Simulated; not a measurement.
Stretching the Ga1–H2 bond in GaH5O (SMILES O.[GaH3]) (multiplicity 1 held, fragments rigid). Energies count from the point at 1.574 Å.
Geometry at that point (charge 0, multiplicity 1):
```tsv
atom	x (Å)	y (Å)	z (Å)
Ga	-0.4504	0.2318	-0.0715
H	-0.6544	0.7089	1.4149
H	0.1412	1.2627	-1.1159
H	-1.2240	-1.0251	-0.6195
O	1.4673	-0.8353	0.3011
H	2.1412	-0.2330	0.6400
H	1.8183	-1.2161	-0.5134
```

R- and RO- levels are restricted; in cc, def2 and unpolarised 6-31G sets they are followed outwards from rest. U- levels take the lowest unrestricted solution at each point, which mixes spins at long bonds. Active spaces are followed from a long bond inwards. Curves can end on different states.

Cores are frozen in the correlated methods. Filled d and f shells under p-block atoms count as core.

Codes used: the program with Gaussian orbitals. Values without a source in brackets are computed.

Energies in kJ/mol.

| R (Å) | R-HF/cc-pVDZ | U-CCSD(T)/cc-pVDZ | CASSCF(2,2)/cc-pVDZ | FIC-MRCISD+Q on CASSCF(2,2)/cc-pVDZ |
|---|---|---|---|---|
| 1.259 | 116 | 118 | 123 | 117 |
| 1.417 | 24 | 25 | 28 | 25 |
| 1.574 | 0 | 0 | 0 | 0 |
| 1.732 | 13 | 11 | 7 | … |
| 1.889 | 45 | 39 | 32 | 40 |
| 2.125 | 108 | 96 | 83 | 96 |
| 2.361 | 175 | 155 | 136 | 154 |
| 2.755 | 281 | 239 | 212 | 236 |
| 3.149 | 372 | 298 | 264 | 292 |
| 3.621 | 459 | 335 | 298 | … |
| 4.251 | 548 | 346 | 314 | 345 |
| 5.038 | 624 | 348 | 318 | 349 |

**Question.** Complete the blanks.

**Answer.** 
- 3.621, FIC-MRCISD+Q on CASSCF(2,2)/cc-pVDZ: 328
- 1.732, FIC-MRCISD+Q on CASSCF(2,2)/cc-pVDZ: 11

Doubts at one or more of the structures used: a restricted determinant that unrestricted orbitals would lower (R-HF/cc-pVDZ); a spin-contaminated determinant (U-CCSD(T)/cc-pVDZ); T1 above 0.05 (U-CCSD(T)/cc-pVDZ).
